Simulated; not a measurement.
Reactions of C₂H₄FN, SMILES `C=NCF`.

Calculated with an electronic-structure code (gas phase, PBE0-D4/def2-TZVP geometries, no zero-point term in ΔE). CCSD(T)/CBS is the MP2 limit (def2-TZVPP, def2-QZVPP) plus CCSD(T) − MP2 in def2-TZVPP, frozen cores. This one scheme is used for every species, atoms too. Functionals use def2-TZVPP. Open shells (•) are unrestricted, without spin–orbit coupling. Spin–orbit coupling would lower the free atoms: a little for C, F. Each species was taken in one conformer, which may not be the lowest.

```json
{"reaction": "`C=NCF` + SiH₄ → `C=NC[SiH3]` + H–F", "MP2/CBS(def2) (kJ/mol)": "-67", "ωB97M-V (kJ/mol)": "-43", "CCSD/CBS(def2) (kJ/mol)": "-53", "CCSD(T)/CBS(def2) (kJ/mol)": "-55"}
{"reaction": "`C=NCF` → 2 C• + F• + 4 H• + N•", "MP2/CBS(def2) (kJ/mol)": "3166", "ωB97M-V (kJ/mol)": "3120", "CCSD/CBS(def2) (kJ/mol)": "3046", "CCSD(T)/CBS(def2) (kJ/mol)": "3102"}
{"reaction": "`C=NCF` → `N=CCF`", "MP2/CBS(def2) (kJ/mol)": "-10", "ωB97M-V (kJ/mol)": "-10", "CCSD/CBS(def2) (kJ/mol)": "-11", "CCSD(T)/CBS(def2) (kJ/mol)": "-10"}
{"reaction": "`C=NCF` + silanol → `C=NCO[SiH3]` + H–F", "MP2/CBS(def2) (kJ/mol)": "-3", "ωB97M-V (kJ/mol)": "10", "CCSD/CBS(def2) (kJ/mol)": "3", "CCSD(T)/CBS(def2) (kJ/mol)": "2"}
{"reaction": "`C=NCF` → `[CH]F` + `C=N`", "MP2/CBS(def2) (kJ/mol)": "405", "ωB97M-V (kJ/mol)": "377", "CCSD/CBS(def2) (kJ/mol)": "374", "CCSD(T)/CBS(def2) (kJ/mol)": "377"}
{"reaction": "`C=NCF` + `N[SiH](O)F` → `N[SiH](F)OCF` + `C=N`", "MP2/CBS(def2) (kJ/mol)": "35", "ωB97M-V (kJ/mol)": "28", "CCSD/CBS(def2) (kJ/mol)": "29", "CCSD(T)/CBS(def2) (kJ/mol)": "30"}
{"reaction": "`C=NCF` + `O=CO` → `O=COCF` + `C=N`", "MP2/CBS(def2) (kJ/mol)": "36", "ωB97M-V (kJ/mol)": "33", "CCSD/CBS(def2) (kJ/mol)": "32", "CCSD(T)/CBS(def2) (kJ/mol)": "32"}
```

Largest T1 diagnostic: 0.018, for `[CH]F`.

Wall-clock times of runs on species here (2 to 12 atoms): PBE0-D4/def2-TZVPP single point (13 runs), 0.15 to 3.9 s each on 2 to 4 threads; wB97M-V/def2-TZVPP single point (13 runs), 0.55 to 16 s each on 2 to 4 threads; PBE0-D4/def2-TZVP relaxation (13 runs), 0.76 to 51 s each on 2 to 4 threads, plus one NVIDIA H100 GPU for one of the runs; PBE0-D4/def2-TZVP vibrational analysis (10 runs), 1.2 s to 3.3 min each on 2 threads. They ran on various AMD EPYC and Arm Neoverse processors (where recorded). Some hosts and some GPUs were shared, so the times are rough. The program was a development build.
